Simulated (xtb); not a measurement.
xtb input:

```bash
xtb mol.xyz --gfn 2 --sp --chrg 0 --uhf 0
```
mol.xyz:
```
2

In    -0.00000000    -0.00000000    -0.03725241
H      0.00000000     0.00000000     1.82536805
```

### Question
Which total energy does the run end on?

### Answer
-1.72267 Eh (GFN2-xTB).
